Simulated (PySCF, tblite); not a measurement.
Isomers of C6H11ClO2Si. Computed values, GFN2-xTB/tblite, gas phase, harmonic and unscaled. Against measured fundamentals such values can be off by several per cent, at times by over 20. Modes of hydrogen on silicon can be 10 to 20 % off. One conformer each.

Electronic energies: PBE0/pcSseg-1 single points on the GFN2-xTB geometries (PySCF, gas phase).

```tsv
SMILES	electronic energy, lowest = 0 (kJ/mol)
CC(=O)O[Si@@H](Cl)CC1CC1	0.0
CC(C)=C(C=O)OC[SiH2]Cl	237.2
CC(=O)[C@@H]1C[C@@]1(Cl)CO[SiH3]	281.0
CO/C(C)=C(/C=O)C[SiH2]Cl	194.5
CCOC(=O)/C(Cl)=C/[SiH2]C	239.7
```

Problem. How do GFN2-xTB zero-point energies change the relative energies?

Solution. 
| SMILES | ZPE (kJ/mol) | of it from modes above 1550 cm⁻¹ | electronic (kJ/mol) | with ZPE, lowest = 0 (kJ/mol) | lowest mode (cm⁻¹) | rings |
| --- | --- | --- | --- | --- | --- | --- |
| CC(=O)O[Si@@H](Cl)CC1CC1 | 418.8 | 206.9 | 0.0 | 0.0 | 32 | 1 |
| CO/C(C)=C(/C=O)C[SiH2]Cl | 407.5 | 207.2 | 194.5 | 183.2 | 47 | 0 |
| CC(C)=C(C=O)OC[SiH2]Cl | 404.1 | 207.1 | 237.2 | 222.5 | 17 | 0 |
| CCOC(=O)/C(Cl)=C/[SiH2]C | 405.0 | 209.9 | 239.7 | 225.9 | 27 | 0 |
| CC(=O)[C@@H]1C[C@@]1(Cl)CO[SiH3] | 401.8 | 196.0 | 281.0 | 264.0 | 9 | 1 |

The zero-point energies span 17.0 kJ/mol, from `CC(=O)[C@@H]1C[C@@]1(Cl)CO[SiH3]` to `CC(=O)O[Si@@H](Cl)CC1CC1`. The order is unchanged.

Problem. And how do the electronic energies of GFN2-xTB itself compare?

Solution. `CC(=O)O[Si@@H](Cl)CC1CC1` 0.0; `CO/C(C)=C(/C=O)C[SiH2]Cl` 188.9; `CC(C)=C(C=O)OC[SiH2]Cl` 215.5; `CCOC(=O)/C(Cl)=C/[SiH2]C` 267.4; `CC(=O)[C@@H]1C[C@@]1(Cl)CO[SiH3]` 150.0 kJ/mol, lowest = 0. Against the energies above, taken from the same isomer `CC(=O)O[Si@@H](Cl)CC1CC1`, the largest difference is 131.0 kJ/mol.

Problem. What do entropy and thermal enthalpy add at 298.15 K and 1 bar (rigid rotor, harmonic oscillator, one conformer each)?

Solution. 
```csv
SMILES,point group,symmetry number,S (J/(mol K)),H − H(0) (kJ/mol),ZPE + H − H(0) − TS (kJ/mol)
CC(=O)O[Si@@H](Cl)CC1CC1,C1,1,491.1,36.21,308.6
CO/C(C)=C(/C=O)C[SiH2]Cl,C1,1,476.4,36.83,302.2
CCOC(=O)/C(Cl)=C/[SiH2]C,C1,1,500.2,38.17,294.0
```

Not tabulated: `CC(C)=C(C=O)OC[SiH2]Cl` (lowest mode only 17 cm⁻¹); `CC(=O)[C@@H]1C[C@@]1(Cl)CO[SiH3]` (lowest mode only 9 cm⁻¹).

Wall-clock times with 21 atoms in the input: PBE0/pcSseg-1 NMR shielding in PySCF (5 runs), 58 s to 2 min each. They ran on one thread of various Arm Neoverse processors. The hosts were shared, so the times are rough.
